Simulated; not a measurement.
Other settings, tried on In(NCMe)H3 (C₂H₆InN).

```yaml
crystal:
  periodic: [false, false, false]
  atoms:
    - {symbol: In, position_ang: [0.000521, 0.005050, -2.691257]}
    - {symbol: N, position_ang: [-0.009236, 0.000206, -0.254404]}
    - {symbol: C, position_ang: [-0.004856, -0.001568, 0.911909]}
    - {symbol: C, position_ang: [0.000935, -0.004391, 2.363918]}
    - {symbol: H, position_ang: [-1.037335, -0.038935, 2.749527]}
    - {symbol: H, position_ang: [0.493228, 0.912274, 2.745088]}
    - {symbol: H, position_ang: [0.551744, -0.888800, 2.741217]}
    - {symbol: H, position_ang: [1.745531, 0.006692, -2.844170]}
    - {symbol: H, position_ang: [-0.871415, 1.515031, -2.857773]}
    - {symbol: H, position_ang: [-0.869118, -1.505548, -2.864054]}
basis:
  gaussian: {orbitals: STO-3G}
hamiltonian: {xc: {name: r2SCAN50}}
scf: {lower_state_search: off}
```

```sh
$ dft run in.yaml --threads 4 --pin off --events-out ev --progress --plain --max-ram 3916MiB
```

Shortened log:

```
Functional definition: r2SCAN50
654 factors; integrals over basis functions are off by at most 5.6e-5 eV
mean field evaluation 1: about -158314.4560 eV, gradient 2.7e1 eV
mean field evaluation 2: about -158311.9160 eV, gradient 4.5e1 eV
mean field evaluation 4: about -158316.6465 eV, gradient 6.9e-1 eV
mean field evaluation 8: about -158316.5868 eV, gradient 7.1e-3 eV
mean field -158316.58683726 eV, -5818.0272554324 hartree, gradient 2.6e-6 eV, S^2 0.000000; 0 other end points of the search recorded, 0 dependent functions left out
reference -158316.58684161 eV, -5818.0272555922 hartree; 37, 37 occupied and 11, 11 virtual orbitals, 654 factors
Total energy: -158316.58684161 eV, -5818.0272555922 hartree
Checks for a lower state left out: stability, starts, cluster_reference, orbital_swaps, neighbouring_geometries, increment
```

It took 1 s on 4 threads of Arm Neoverse V1 on a shared host.
